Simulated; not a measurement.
Values are calculated unless marked as measured or tabulated.
All-electron atom: the titanium ion Ti6+ in [Ne] 3s2 3p4.

Level of theory: scalar-relativistic Kohn-Sham, revPBE, spin-polarised, spherical densities, finite nucleus; open shells are filled with parallel spins first; Fermi nuclear charge, rms radius 3.5921 fm (a radial shooting solver on a logarithmic mesh with Libxc functionals).

Energy parts (eV):
part                      energy
total                 -22920.355
kinetic                23120.775
electron-nucleus      -52787.989
Hartree                 7808.693
exchange-correlation   -1061.833

Orbitals (lengths in bohr, moments of r in powers of bohr; <r^-3> diverges for s and p1/2; r(90%) holds 90 % of the orbital's charge):
orbital  occ.  eigenvalue (eV)  r(90%)     <r^2>      <r>  <r^-3>
1s up       1        -4980.908   0.124  0.006511  0.06958       -
1s down     1        -4980.046   0.124  0.006510  0.06957       -
2s up       1        -646.3187   0.503    0.1241   0.3240       -
2s down     1        -645.6516   0.503    0.1239   0.3238       -
2p up       3        -554.0217   0.475    0.1029   0.2889   266.1
2p down     3        -552.9850   0.474    0.1028   0.2888   265.7
3s up       1        -159.2563    1.37    0.9920   0.9328       -
3s down     1        -155.1811    1.38     1.003   0.9372       -
3p up       3        -133.8898    1.44     1.072   0.9632   38.79
3p down     1        -129.9426    1.46     1.089   0.9699   38.41
3d up       0         -95.3645    1.56     1.168   0.9939   3.957
3d down     0         -91.9075    1.59     1.197    1.004   3.954
4s up       0         -63.4437    2.92     4.775    2.065       -
4s down     0         -62.3017    2.95     4.867    2.084       -
4p up       0         -55.4430    3.13     5.440    2.198   9.891
4p down     0         -54.3914    3.17     5.559    2.221   9.789

The highest occupied level is 3p down at -129.94 eV. The density falls to 0.001 e/bohr^3 at r = 2.29 bohr. The electron density at the nucleus is 8564 e/bohr^3 (large components only). The spin density at the nucleus is -0.2020 e/bohr^3 (1s -0.9273, 2s 0.2682, 3s 0.4571). For comparison, the ionisation energy in NIST's Atomic Spectra Database is 140.7 eV (semi-empirical). In exact Kohn-Sham theory the highest level is minus the ionisation energy, but local and semilocal functionals leave it too shallow, through self-interaction and a potential that decays too fast; potentials with the right tail come closer. Summed over all electrons, <r^2> = 7.176 bohr^2, which gives a Langevin (diamagnetic) susceptibility term of -5.68 x 10^-6 cm^3/mol. Spin moment in Bohr magnetons: 2.

Cost: the run behind this needed 0.14 s on one thread (processor not recorded).
